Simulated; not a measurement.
Fe4+, 22 electrons, occupied as [Ar] 3d4.

All-electron calculation, Dirac Kohn-Sham, PBE, spin-unpolarised, spherical densities, point nucleus; open shells fill j = l - 1/2 first. Program: a radial shooting solver on a logarithmic mesh with Libxc functionals.

Energy parts (hartree):
part                       energy
total                 -1268.36824
kinetic                1286.20994
electron-nucleus      -2987.50793
Hartree                 486.81465
exchange-correlation    -53.88490

Orbitals (lengths in bohr, moments of r in powers of bohr; r(90%) holds 90 % of the orbital's charge):
orbital  occ.  eigenvalue (hartree)     <r^2>      <r>  r(90%)
1s1/2       2             -259.3781  0.004596  0.05846   0.104
2s1/2       2             -32.38032   0.08405   0.2667   0.414
2p1/2       2             -28.22788   0.06707   0.2334   0.383
2p3/2       4             -27.76944   0.06869   0.2365   0.387
3s1/2       2              -5.59949    0.7266   0.7950    1.18
3p1/2       2              -4.37183    0.7945   0.8240    1.26
3p3/2       4              -4.31162    0.8100   0.8321    1.27
3d3/2       4              -2.33129     1.044   0.9199    1.52
3d5/2       0              -2.32398     1.051   0.9227    1.52
4s1/2       0              -1.60844     4.851    2.078    2.99
4p1/2       0              -1.30926     5.976    2.302    3.33
4p3/2       0              -1.30032     6.052    2.317    3.35

The highest occupied level is 3d3/2 at -63.438 eV. For comparison, the ionisation energy in NIST's Atomic Spectra Database is 75.0 eV (semi-empirical). In exact Kohn-Sham theory the highest level is minus the ionisation energy, but local and semilocal functionals leave it too shallow, through self-interaction and a potential that decays too fast; potentials with the right tail come closer.

Beside tabulated values, note that spin-unpolarised runs miss the spin-polarisation part of the exchange energy of open shells.

The calculation behind this took 0.13 s of wall time on one thread of Arm Neoverse N1. The host was shared with other jobs.
